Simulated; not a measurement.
Reactions of `[AlH2][CH2][SiH2][SeH]`.

Computed with an electronic-structure code on PBE0-D4/def2-TZVP structures; ΔE is electronic, products minus reactants. CCSD(T)/CBS adds triple-zeta CCSD(T) − MP2 to the extrapolated MP2 energy (def2 sets, frozen cores). This one scheme is used for every species. Double bonds are as drawn, so ΔE can hold a change between cis and trans. Functionals use def2-TZVPP. Elements past krypton have def2 core potentials. For Ge, Se, Sn outer-core shells are correlated without core-valence functions, which leaves a few kJ/mol of doubt a bond. Scalar relativity is left out up to krypton. Each species was taken in one conformer, which may not be the lowest. Close contacts that the SMILES don't draw, and that count in the energies: Se···Al 2.70 Å in `[AlH2][CH2][SiH2][SeH]`.

```tsv
reaction	PBE-D4 (eV)	CCSD(T)/CBS(def2) (eV)
`[AlH2][CH2][SiH2][SeH]` + fluoromethane → `F[SiH2][SeH]` + `C[CH2][AlH2]`	-1.02	-1.23
`[AlH2][CH2][SiH2][SeH]` + `C[SiH](N)Cl` → `C[SiH](N)[AlH2]` + `ClC[SiH2][SeH]`	2.54	2.66
`[AlH2][CH2][SiH2][SeH]` + `CCCCN` → `CC[SiH2][SeH]` + `NCC[CH2][AlH2]`	0.69	0.72
`[AlH2][CH2][SiH2][SeH]` + `OCF` → `F[SiH2][CH2][AlH2]` + `OC[SeH]`	-0.26	-0.46
`[AlH2][CH2][SiH2][SeH]` + `N/C(O)=N\[SiH3]` → `N/C(O)=[N]\[AlH2]` + `[SiH3]C[SiH2][SeH]`	0.05	-0.01
`[AlH2][CH2][SiH2][SeH]` + `C=NBC` → `C=NB[SeH]` + `C[SiH2][CH2][AlH2]`	0.54	0.47
`[AlH2][CH2][SiH2][SeH]` + H₂O → `O[SiH2][SeH]` + `[CH3][AlH2]`	-0.29	-0.40
`[AlH2][CH2][SiH2][SeH]` + `[OH][SnH2][F]` → `[OH][SnH2][SeH]` + `F[SiH2][CH2][AlH2]`	-0.42	-0.62
`[AlH2][CH2][SiH2][SeH]` + `C[O][GeH2][SH]` → `C[O][GeH2][AlH2]` + `SC[SiH2][SeH]`	1.53	1.56
`[AlH2][CH2][SiH2][SeH]` + `NBF` → `NB[SiH2][SeH]` + `F[CH2][AlH2]`	3.17	3.33
```

Largest T1 diagnostic: 0.014, for `C=NBC`.

Wall times of runs on species here (3 to 16 atoms): PBE-D4/def2-TZVPP single point (30 runs), 0.25 to 4.5 s each on 2 to 4 threads; CCSD(T)/def2-TZVPP single point (30 runs), 0.3 s to 18 min each on 2 to 4 threads, plus one NVIDIA H100 GPU for 3 of the runs. They ran on various AMD EPYC, Arm Neoverse and Intel Xeon processors (where recorded). Some hosts and some GPUs were shared, and the program was a development build.
